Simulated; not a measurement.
Results of a calculation; reference values are marked as such.
Question: The nobelium ion No29+, [Xe] 4f14 5d5. Code: a radial shooting solver on a logarithmic mesh with Libxc functionals. Model: non-relativistic Kohn-Sham, exchange-only B88, spin-polarised, spherical densities, point nucleus. Every spin shell is full or empty, so the densities are truly spherical. Functionals are evaluated on that one density, not self-consistently. Rank these orbital-free kinetic functionals by their error against the exact value of the orbitals, and give that value: Thomas-Fermi, von Weizsacker, TF + vW, TF + vW/9, TF + vW/5, LC94, APBEK, revAPBEK, Perdew 92, Thakkar, Pearson, LKT, PG1, Ernzerhof.

Answer: Exact: 32445.7 hartree. From best to worst, with 100 (|E| - |E exact|)/|E exact| (equal figures are ties): LC94 +0.05, APBEK +0.07, revAPBEK +0.19, Ernzerhof -0.43, Perdew 92 -0.62, TF + vW/9 -0.62, Pearson -0.76, Thakkar -0.81, TF + vW/5 +2.31, Thomas-Fermi -4.30, PG1 +11.51, LKT +14.78, TF + vW +28.76, von Weizsacker -66.95.

Timing: the calculation behind this needed 0.24 s of wall time on one thread (processor not recorded).
